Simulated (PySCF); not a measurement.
Caution: the unrestricted state is spin-contaminated.

Cartesian coordinates (Å):
```xyz
4

W      0.1427    -0.1428     0.0366
F      1.6181    -0.8294    -0.8025
F     -1.5687     0.0941    -0.6144
F     -0.0155     0.4901     1.7638
```
Charge 0, spin multiplicity 2.

Q: What dipole moment, coordination number, highest occupied spin orbital, spin population on the central atom (Mulliken) and mean distance from the central atom to its bonded neighbours does TPSSh-D3(BJ)/def2-TZVP // TPSS-D3(BJ)/def2-SVP (PySCF) give?

A: 
The dipole moment is 0.85 D and the coordination number is 3. The highest occupied spin orbital is -5.69 eV. The spin population on the central atom (Mulliken) comes out as 0.98. The mean distance from the central atom to its bonded neighbours comes out as 1.841 Å.
